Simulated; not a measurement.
Reactions of CH4ClNSeSi, SMILES `N=C([SeH])[SiH2]Cl`.

Calculated with an electronic-structure code (gas phase, PBE0-D4/def2-TZVP geometries, no zero-point term in ΔE). CCSD(T)/CBS is the MP2 limit (def2-TZVPP, def2-QZVPP) plus CCSD(T) − MP2 in def2-TZVPP, frozen cores. This one scheme is used for every species, atoms too. DFT in def2-TZVPP. No spin–orbit coupling; open shells (•) take unrestricted orbitals. Spin–orbit coupling would lower the free atoms: a little for C, Cl, Si; clearly for Se. For Br, Ge, Se outer-core shells are correlated without core-valence functions, so the limit isn't a true one: a few kJ/mol of doubt a bond, and 10 to 20 or more in all where bonds break to atoms. Scalar relativity is left out up to krypton. One conformer a species, not always the lowest.

```json
{"reaction": "`N=C([SeH])[SiH2]Cl` + HBr → `Cl[SiH2]Br` + `N=C[SeH]`", "PBE0-D4 (kJ/mol)": "-89", "CCSD(T)/CBS(def2) (kJ/mol)": "-89"}
{"reaction": "`N=C([SeH])[SiH2]Cl` → `[SiH3]NC(Cl)=[Se]`", "PBE0-D4 (kJ/mol)": "46", "CCSD(T)/CBS(def2) (kJ/mol)": "50"}
{"reaction": "`N=C([SeH])[SiH2]Cl` + `[SiH3]N[SiH2]Cl` → `[SiH3]N([SiH2]Cl)[SiH2]Cl` + `N=C[SeH]`", "PBE0-D4 (kJ/mol)": "-55", "CCSD(T)/CBS(def2) (kJ/mol)": "-58"}
{"reaction": "`N=C([SeH])[SiH2]Cl` + `CNCN` → `CNC[SeH]` + `N=C(N)[SiH2]Cl`", "PBE0-D4 (kJ/mol)": "-32", "CCSD(T)/CBS(def2) (kJ/mol)": "-25"}
{"reaction": "`N=C([SeH])[SiH2]Cl` + `BN(C)[SiH3]` → `BN([SiH3])[SiH2]Cl` + `CC(=N)[SeH]`", "PBE0-D4 (kJ/mol)": "-107", "CCSD(T)/CBS(def2) (kJ/mol)": "-113"}
{"reaction": "`N=C([SeH])[SiH2]Cl` → C• + Cl• + 4 H• + N• + Se• + Si•", "PBE0-D4 (kJ/mol)": "2979", "CCSD(T)/CBS(def2) (kJ/mol)": "2976"}
{"reaction": "`N=C([SeH])[SiH2]Cl` + `CC[NH][GeH3]` → `CC[N]([GeH3])[SiH2]Cl` + `N=C[SeH]`", "PBE0-D4 (kJ/mol)": "-71", "CCSD(T)/CBS(def2) (kJ/mol)": "-75"}
{"reaction": "`N=C([SeH])[SiH2]Cl` + H₂ → `N=C[SeH]` + `[SiH3]Cl`", "PBE0-D4 (kJ/mol)": "-15", "CCSD(T)/CBS(def2) (kJ/mol)": "-13"}
{"reaction": "`N=C([SeH])[SiH2]Cl` + `[CH3][AlH2]` → `[CH3][AlH][SiH2]Cl` + `N=C[SeH]`", "PBE0-D4 (kJ/mol)": "-11", "CCSD(T)/CBS(def2) (kJ/mol)": "0"}
{"reaction": "`N=C([SeH])[SiH2]Cl` + NH₃ → `N=C(N)[SeH]` + `[SiH3]Cl`", "PBE0-D4 (kJ/mol)": "2", "CCSD(T)/CBS(def2) (kJ/mol)": "14"}
```

Largest T1 diagnostic: 0.016, for `[SiH3]NC(Cl)=[Se]`.

Wall-clock times of runs on species here (2 to 16 atoms): PBE0-D4/def2-TZVPP single point (21 runs), 0.05 to 9.6 s each on 2 to 4 threads, plus one NVIDIA H100 GPU for 2 of the runs; MP2/def2-QZVPP single point (16 runs), 3.7 to 59 s each on 2 to 4 threads, plus one NVIDIA H100 GPU for 3 of the runs; PBE0-D4/def2-TZVP relaxation (21 runs), 0.15 s to 7.7 min each on 2 to 4 threads, plus one NVIDIA H100 GPU for 3 of the runs; PBE0-D4/def2-TZVP vibrational analysis (17 runs), 0.15 s to 5.8 min each on 2 to 4 threads, plus one NVIDIA H100 GPU for 2 of the runs. They ran on various AMD EPYC, Arm Neoverse and Intel Xeon processors (where recorded). Some hosts and some GPUs were shared, and the program was a development build.
